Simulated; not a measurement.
The gradient vanishes at this geometry of [SH2F]+ (point group C2v).

```xyz
4

S     -0.0993     0.0000     0.0000
H     -0.6622     0.0000     1.2172
H     -0.6622     0.0000    -1.2172
F      1.4237     0.0000     0.0000
```
Charge +1, spin multiplicity 1.

Question: Is this stationary point a minimum or a saddle point for r2SCAN0/def2-TZVP, restricted as run? Give the evidence from the Hessian.

Answer: First-order saddle, 1267i cm⁻¹. Harmonic wavenumbers (cm⁻¹): 1267i, 803, 989, 1109, 2658, 2746. The lowest imaginary mode moves mainly H2, H3. Stepping along it and relaxing lowers the energy by 188.7 kJ/mol: the bonds are kept, in a shape that is pyramidal, angles summing to 291° (that point against this one: sorted bond angles differing by up to 37°), and the point group is then Cs (minimum).
